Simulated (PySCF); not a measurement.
Isomers of C5H8Si, mass 96.040 u with the commonest isotopes. Theory: PySCF, PBE0-D3(BJ)/def2-SVP geometry optimisation, gas phase. One conformer each, none proved a minimum here; rigid rotors.

Task: Order these by rotational constant A, smallest first.
A. `CC#C[SiH]1CC1`
B. `C[C@]1(C#C)[SiH2]C1`
C. `CC1=CC=C[SiH2]1`
D. `[CH:1]#[C:2][C@H:3]1[CH2:4][CH2:5][SiH2:6]1` with C2–C3–C4–C5 150°, C3–C4–C5–Si6 -24°, C4–C5–Si6–C3 20°, C2–C3–Si6–C5 -142°
E. `[SiH]1(C)C=CC=C1`
F. `[CH:1]#[C:2][CH2:3][C@@H:4]1[CH2:5][SiH2:6]1` with C2–C3–C4–C5 164°

Result: B (4160 MHz), C (4804 MHz), E (5370 MHz), D (5993 MHz), F (6403 MHz), A (9534 MHz).

Task: Order these by radius of gyration √(Σ m r²/M), largest first.
A. `CC#C[SiH]1CC1`
B. `C(#C)[C@@]1(C[SiH2]1)C`
C. `CC1=CC=C[SiH2]1`
D. `[CH:1]#[C:2][C@H:3]1[CH2:4][CH2:5][SiH2:6]1` with C2–C3–C4–C5 150°, C3–C4–C5–Si6 -24°, C4–C5–Si6–C3 20°, C2–C3–Si6–C5 -142°
E. `C1(=C[SiH2]C=C1)C`
F. `[CH:1]#[C:2][CH2:3][C@@H:4]1[CH2:5][SiH2:6]1` with C2–C3–C4–C5 164°

Result: A (2.186 Å), F (1.993 Å), D (1.853 Å), B (1.781 Å), E (1.752 Å), C (1.719 Å).

Task: Order these by out-of-plane moment Σ m c² = (Ia + Ib − Ic)/2, smallest first.
A. `CC1=CC=C[SiH2]1`
B. `[CH:1]#[C:2][CH2:3][C@@H:4]1[CH2:5][SiH2:6]1` with C2–C3–C4–C5 164°
C. `C[SiH]1C=CC=C1`
D. `C#C[C@]1(C)C[SiH2]1`
E. `C(#C[SiH]1CC1)C`
F. `[CH:1]#[C:2][C@H:3]1[CH2:4][CH2:5][SiH2:6]1` with C2–C3–C4–C5 150°, C3–C4–C5–Si6 -24°, C4–C5–Si6–C3 20°, C2–C3–Si6–C5 -142°

Result: A (4.52 u·Å²), F (13.23 u·Å²), B (13.65 u·Å²), C (20.13 u·Å²), E (22.25 u·Å²), D (34.59 u·Å²).

| SMILES | point group | Ia (u·Å²) | Ib (u·Å²) | Ic (u·Å²) | κ | μa (D) | μb (D) | μc (D) |
| --- | --- | --- | --- | --- | --- | --- | --- | --- |
| CC1=CC=C[SiH2]1 | near Cs | 105.21 | 183.21 | 279.37 | -0.37 | 0.43 | 0.42 | 0.02 |
| C#CC[C@@H]1C[SiH2]1 | C1 | 78.92 | 316.28 | 367.91 | -0.91 | 0.62 | 0.28 | 0.01 |
| C#C[C@]1(C)C[SiH2]1 | C1 | 121.48 | 217.68 | 269.99 | -0.61 | 0.96 | 0.20 | 0.00 |
| C#C[C@H]1CC[SiH2]1 | C1 | 84.34 | 258.75 | 316.62 | -0.84 | 1.10 | 0.33 | 0.17 |
| CC#C[SiH]1CC1 | – | 53.01 | 428.09 | 436.59 | -0.99 | 1.52 | 0.34 | 0.01 |
| CC1=C[SiH2]C=C1 | Cs | 83.76 | 215.64 | 290.37 | -0.72 | 1.04 | 0.36 | 0.00 |
| C[SiH]1C=CC=C1 | Cs | 94.11 | 204.87 | 258.72 | -0.70 | 0.18 | 0.00 | 0.59 |

Timing: 7 timed runs behind this (PBE0-D3(BJ)/def2-SVP geometry optimisation; inputs of 14 atoms) needed 25 s to 2.2 min of wall time each (median 72 s), on one thread of various Arm Neoverse processors. The hosts were shared with other jobs.
